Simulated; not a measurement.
The numbers below are computed, except where a source is named.
Pu4+, 90 electrons, occupied as [Rn] 5f3.75 7p0.25 (fractional occupations, a model configuration). Level of theory: scalar-relativistic Kohn-Sham, PBE, spin-polarised, spherical densities, finite nucleus; open shells are filled with parallel spins first (spin-orbit coupling, left out, can overturn this in heavy ions); Fermi nuclear charge, rms radius 5.8948 fm (a radial shooting solver on a logarithmic mesh with Libxc functionals).

Normalised radial functions P(r) = r R(r), r in bohr:

```
   r/bohr * 5d down (the largest magnitude, 1.28, reaches the edge; | marks zero)
 0.001371                             *
 0.001609                             *
 0.001888                             *
 0.002198                             *
 0.002579                             *
 0.003027                             *
 0.003523                             *
 0.004135                             *
 0.004852                             *
 0.005649                             *
 0.006629                             *
 0.007779                             *
 0.009129                             *
  0.01063                             *
  0.01247                             *
  0.01464                             |*
  0.01704                             |*
  0.01999                             |*
  0.02346                             | *
  0.02731                             |  *
  0.03205                             |   *
  0.03762                             |    *
  0.04414                             |     *
  0.05139                             |       *
  0.06031                             |        *
  0.07077                             |         *
  0.08239                             |          *
  0.09668                             |         *
   0.1135                             |       *
   0.1321                             |   *
    0.155                            *|
   0.1819                      *      |
   0.2135                 *           |
   0.2485              *              |
   0.2916               *             |
   0.3422                   *         |
   0.3984                           * |
   0.4675                             |       *
   0.5486                             |                 *
   0.6387                             |                       *
   0.7495                             |                          *
   0.8796                             |                        *
    1.032                             |                    *
    1.202                             |              *
     1.41                             |        *
    1.655                             |    *
    1.926                             | *
    2.261                             |*
    2.653                             *
    3.088                             *
    3.624                             *
    4.253                             *
    4.991                             *
    5.811                             *
    6.819                             *
    8.002                             *
    9.315                             *
    10.93                             *
```

5d down: eigenvalue -150.63 eV, 2 radial nodes at r = 0.152, 0.412 bohr, <r> = 0.836 bohr, 90 % of the charge inside 1.21 bohr.

The run behind this took 0.34 s of wall time on one thread of Arm Neoverse V2. The host was shared, so the time is rough.
